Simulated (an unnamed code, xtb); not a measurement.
# C4H8BClO2: which of two isomers lies lower

Structure I: `CC[C@@H]1COB(Cl)O1`, a singlet. Structure II: `C[C@@H]1CCOB(Cl)O1`, a singlet. Both are isolated molecules in the gas phase, relaxed with B3LYP-D3(BJ)/def2-SVP; each stands in its lowest conformer found.

Runs give these differences E(II) − E(I): GFN2-xTB −4.5 kcal/mol; HF/STO-3G −2.2 kcal/mol (at GFN2-xTB geometries); r2SCAN-D4/def2-SVP −5.7 kcal/mol (at GFN2-xTB geometries).

Q: Estimate E(II) − E(I) at the level CCSD(T)/def2-SVP + ΔMP2/def2-TZVPP.

A: Calculated at CCSD(T)/def2-SVP + ΔMP2/def2-TZVPP: E(II) − E(I) = −3.8 kcal/mol, so structure II lies lower.

How the difference moves with the method:

```csv
level,geometry,E(II) − E(I) (kcal/mol),departure from the last row (kcal/mol),"job, with rough time for the two"
GFN2-xTB,GFN2-xTB,−4.5,−0.7,optimisation
HF/STO-3G,GFN2-xTB,−2.2,+1.6,"single point, 0.72 s"
r2SCAN-D4/def2-SVP,GFN2-xTB,−5.7,−1.9,"single point, 4.7 s"
B3LYP-D3(BJ)/def2-SVP,B3LYP-D3(BJ)/def2-SVP,−5.3,−1.5,"optimisation, 88 s"
HF/def2-SVP,B3LYP-D3(BJ)/def2-SVP,−4.9,−1.2,part of the CCSD(T) run
MP2/def2-SVP,B3LYP-D3(BJ)/def2-SVP,−4.4,−0.6,part of the CCSD(T) run
CCSD(T)/def2-SVP,B3LYP-D3(BJ)/def2-SVP,−4.1,−0.3,single point
CCSD(T)/def2-SVP + ΔMP2/def2-TZVPP,B3LYP-D3(BJ)/def2-SVP,−3.8,,"single point, 1.8 min"
```

As drawn, both hold the same kinds of bond in the same numbers. Structure I has a 5-membered ring, II a 6-membered ring.

None of the levels shown reverses the order. The largest departure from CCSD(T)/def2-SVP + ΔMP2/def2-TZVPP is that of r2SCAN-D4/def2-SVP, 1.9 kcal/mol. The last row adds to CCSD(T) the change of the MP2 difference between the two basis sets, here +0.3 kcal/mol.

With thermal terms from frequencies at re-optimised GFN2-xTB minima (ideal gas, soft modes damped towards free rotors, one conformer each, 298.15 K, 1 atm): on the last row, ΔE + ΔZPE = −3.8, ΔH = −3.9, ΔG = −3.3 kcal/mol.

The correlated steps freeze 12 core orbitals. Programs: unnamed code, xtb 6.7.1; the last row on 4 threads of Intel(R) Xeon(R) Platinum 8375C CPU @ 2.90GHz (Ice Lake) on a shared host.

Wall times with 16 atoms in the input: unnamed code (10 runs), 0.32 to 62 s each. They ran on 4 threads of Intel Xeon Platinum 8375C (Ice Lake). The times give a sense of scale. The machines were shared with other jobs. The unnamed code was a development build.
